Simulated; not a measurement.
Question: Charge is removed step by step from the 1s down level of neutral antimony, starting from 1s(up 1, down 1) 2s2 2p6 3s2 3p6 3d10 4s2 4p6 4d10 5s2 5p3. Calculated with a radial shooting solver on a logarithmic mesh with Libxc functionals: scalar-relativistic Kohn-Sham, LDA (Slater exchange, Perdew-Wang correlation), spin-polarised, spherical densities, point nucleus; open shells are filled with parallel spins first (spin-orbit coupling, left out, can overturn this in heavy ions). At the starting occupation the eigenvalue is -30271 eV. Estimate the energy to remove one whole electron from this level, the eigenvalue at the end, and how far E(n) bends from a straight line.

Answer: Delta-SCF 30544 eV; final eigenvalue -30810 eV; the deviation from the straight line is -69.508 eV at 0.5 electron removed, the largest on the grid computed. Slater's transition state (half an electron removed) gives 30569 eV. Integrating minus the eigenvalue over the occupation (Janak's theorem) gives 30560 eV. In this scalar-relativistic scheme the density is built from large components alone, so the theorem holds only approximately. The mean slope of the eigenvalue, de/dn, is 540 eV per electron.

Timing: 11 timed runs behind this needed 0.16 to 0.18 s of wall time each (median 0.17 s), on one thread (processor not recorded).
